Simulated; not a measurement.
The numbers below are computed, except where a source is named.
The nuclear charge of the francium ion Fr2+ is varied continuously with 85 electrons held in [Hg] 6p5. Level of theory: Dirac Kohn-Sham, LDA (Slater exchange, Perdew-Wang correlation), spin-unpolarised, spherical densities, finite nucleus; open shells fill j = l - 1/2 first; Fermi nuclear charge, rms radius 5.6951 fm (a radial shooting solver on a logarithmic mesh with Libxc functionals). By the Hellmann-Feynman theorem dE/dZ = E(electron-nucleus)/Z, the electronic potential at the nucleus (averaged over a nucleus of fixed radius).

Z      E (hartree)  E(electron-nucleus)/Z (hartree)   HOMO  e(HOMO) (eV)  <r> HOMO (bohr)
86     -23599.2943                         -698.833  6p3/2       -14.943            2.440
86.25  -23774.4252                         -702.215  6p3/2       -17.451            2.379
86.5   -23950.4026                         -705.606  6p3/2       -20.051            2.322
86.75  -24127.2292                         -709.007  6p3/2       -22.740            2.271
87     -24304.9072                         -712.419  6p3/2       -25.515            2.222
87.25  -24483.4393                         -715.840  6p3/2       -28.373            2.177
87.5   -24662.8281                         -719.272  6p3/2       -31.311            2.135
87.75  -24843.0763                         -722.715  6p3/2       -34.328            2.096
88     -25024.1865                         -726.169  6p3/2       -37.421            2.058

The central difference of E at Z = 87 is -712.420 hartree, to compare with the third column; the second derivative is -13.7 hartree.

Time and hardware: 9 timed runs behind this needed 0.22 to 0.23 s of wall time each (median 0.22 s), on one thread (processor not recorded).
